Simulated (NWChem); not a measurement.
Species: AlH$_{3}$O$_{2}$F$_{2}$; SMILES of its parts O.[OH][Al]([F])[F]

```xyz
8

Al    -0.0107    -0.2178     0.1601
F      1.4603     0.2877     0.7895
F     -1.3795     0.4472     0.8595
O     -0.1643    -1.7625    -0.5204
H      0.5489    -2.3913    -0.6246
O      0.0166     1.1604    -1.2473
H     -0.7569     1.7216    -1.0809
H      0.8008     1.7044    -1.0762
```
Atoms are numbered in this order, from 1.

Program: NWChem. Geometry: optimised at PBE0/def2-SVP. Total energies compare along this basis series because the functional is fixed.

```csv
level,basis functions,energy (Ha),highest occupied level (eV),orbital gap (eV),dipole (D)
PBE/pcseg-1,89,-594.0431,-7.10,5.70,3.97
PBE/aug-pcseg-1,146,-594.0777,-7.33,5.41,3.85
PBE/pcseg-2,196,-594.3108,[?],[?],3.94
PBE/STO-3G,32,-586.0101,-0.30,5.46,3.77
PBE/def2-SVP,89,-593.7625,-6.68,5.64,3.95
```

Q: What belongs in the gaps?

A: 
- PBE/pcseg-2, highest occupied level (eV): -7.21
- PBE/pcseg-2, orbital gap (eV): 5.52
